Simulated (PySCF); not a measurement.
## Exercise with solution: entropy of an ideal gas

CLi₆, SMILES [Li][C]([Li])([Li])([Li])(->[Li])->[Li].

Geometry: PBE-D3(BJ)/def2-TZVP.

PBE-D3(BJ)/def2-TZVP run with PySCF gives the harmonic wavenumbers 198, 198, 198, 264, 264, 264, 278, 278, 278, 450, 450, 485, 625, 625, 625 cm⁻¹ and the rotational temperatures 0.2182, 0.2182, 0.2182 K. The molar mass is 53.65 g/mol, the symmetry number 24, the spin multiplicity 1.

**Question.** Work out the entropy at 298.15 K and 1 atm in the rigid-rotor, harmonic-oscillator model.

**Answer.** 
Translation (Sackur–Tetrode at 1 atm): S = R[1.5 ln M + 2.5 ln T − 1.16487] = 158.4 J/(mol K).
Rotation: q = (√π/σ) T^1.5/√(θA θB θC) = 3730, S = R[ln q + 3/2] = 80.9 J/(mol K).
Vibration: with u = 1.4388 ν/T, each mode gives R[u/(e^u − 1) − ln(1 − e^−u)]:
```json
[
 {"ν (cm⁻¹)": "198", "modes": "3", "u": "0.96", "S (J/(mol K))": "27.01"},
 {"ν (cm⁻¹)": "264", "modes": "3", "u": "1.27", "S (J/(mol K))": "20.52"},
 {"ν (cm⁻¹)": "278", "modes": "3", "u": "1.34", "S (J/(mol K))": "19.40"},
 {"ν (cm⁻¹)": "450", "modes": "2", "u": "2.17", "S (J/(mol K))": "6.66"},
 {"ν (cm⁻¹)": "485", "modes": "1", "u": "2.34", "S (J/(mol K))": "2.92"},
 {"ν (cm⁻¹)": "625", "modes": "3", "u": "3.02", "S (J/(mol K))": "5.13"}
]
```
These are all the modes. Sum 81.6 J/(mol K).
Spin: R ln 1 = 0.0 J/(mol K).
Total 320.9 J/(mol K); the program's own thermochemistry gives 320.9. Translation makes up 49 % and vibration 25 %. Anharmonicity, hindered rotation and orbital degeneracy are left out.
